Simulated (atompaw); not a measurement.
**Ac (Z = 89): PAW (atompaw) pseudisation with PBEsol, scalar-relativistic reference atom.**

atompaw 4.2.0.5 was run on this input:

```
Ac 89
GGA-PBESOL scalarrelativistic loggrid 2001 logderivrange -5 5 251
7 7 6 4 0 0
7 1 0
6 2 1
0 0 0
c
c
c
c
c
v
v
c
c
c
c
v
v
c
c
c
v
c
3
3.00 2.80 3.00 2.55
n
n
y
1.5
n
y
0.05
y
0.7
n
custom rrkj vanderbiltortho sinc
4 0 ultrasoft
2.35
2.45
2.80
3.00
2.70
3.00
3.00
3.00
PWSCFOUT
UPFDX 0.0125d0 UPFXMIN -7.d0 UPFZMESH 89.d0
END
```

Command:

```bash
atompaw < Ac.input > Ac.log
```

Output (summary file):

```
[... start of the log left out ...]
         rc =    3.0072825035512536
        irc =         1527
   rc_shape =    2.8061581065674051
    rc_vloc =    3.0072825035512536
    rc_core =    2.5646690553630349
   Vloc: Non norm-conserving form with l= 4;e=   0.0000E+00
   Projector type: RRKJ pseudization + Vanderbilt ortho.
   Sinc^2 compensation charge shape zeroed at   2.8062E+00

 Number of basis functions     8
 No.   n  nodes  l      Energy         Cp coeff         Occ
  1    6    5    0   -0.2987562E+01  0.1617190E+02  0.2000000E+01
  2    7    6    0   -0.2921117E+00  0.2700283E+02  0.2000000E+01
  3    6    4    1   -0.1480234E+01 -0.6059976E+01  0.6000000E+01
  4    7    5    1   -0.8558583E-01 -0.1291222E+02  0.0000000E+00
  5    6    3    2   -0.1668413E+00  0.7677771E+02  0.1000000E+01
  6  999    4    2    0.1500000E+01  0.8649915E+00  0.0000000E+00
  7  999    1    3    0.5000000E-01 -0.3600070E+00  0.0000000E+00
  8  999    2    3    0.7000000E+00 -0.7591029E-01  0.0000000E+00

 Eigenvalues of overlap operator (in the basis of projectors):
    1       -5.40995487E-01
    2        2.75596969E-02
    3        3.51836592E-02
    4        4.08707731E-02
    5        4.28714792E+00
    6        1.84185926E+01
    7        2.84802905E+01
    8        3.66768726E+01

The overlap operator has at least one negative eigenvalue!
It might be not positive definite...
Program is stopping.
This probably means that your projectors are too similar
or that your PAW basis is incomplete.
Advice: try to change your input parameters (f.i. : reference energies).
```

The run stopped because the overlap operator built from these waves and projectors is not positive definite.

The run took about 43 s on one core of a shared server CPU.
